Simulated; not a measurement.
The numbers below are computed, except where a source is named.
The astatine ion At4+, 81 electrons, occupied as [Hg] 6p1.

Level of theory: scalar-relativistic Kohn-Sham, PBE, spin-unpolarised, spherical densities, point nucleus (a radial shooting solver on a logarithmic mesh with Libxc functionals).

Energy parts (hartree):
total: -22864.4743
kinetic: 26140.8632
electron-nucleus: -57185.4413
Hartree: 8589.9302
exchange-correlation: -409.8264

Orbitals (lengths in bohr, moments of r in powers of bohr; r(max) is where P^2 peaks):
orbital  occ.  eigenvalue (hartree)    r(max)
1s          2             -3527.487  0.009291
2s          2             -640.7691   0.05429
2p          6             -544.9993   0.04556
3s          2             -157.5220    0.1532
3p          6             -130.3622    0.1542
3d         10             -103.9843    0.1257
4s          2             -38.29470    0.3433
4p          6             -29.40313    0.3636
4d         10             -19.51961    0.3684
4f         14              -8.70749    0.3275
5s          2              -8.40449    0.7357
5p          6              -5.84000    0.8194
5d         10              -2.98885    0.9628
6s          2              -2.12686     1.658
6p          1              -1.54513     1.976

The highest occupied level is 6p at -42.045 eV. The density falls to 0.001 e/bohr^3 at r = 3.48 bohr. Summed over all electrons, <r^2> = 40.06 bohr^2, which gives a Langevin (diamagnetic) susceptibility term of -31.7 x 10^-6 cm^3/mol.

The run behind this needed 0.22 s (wall time) on one thread (processor not recorded).
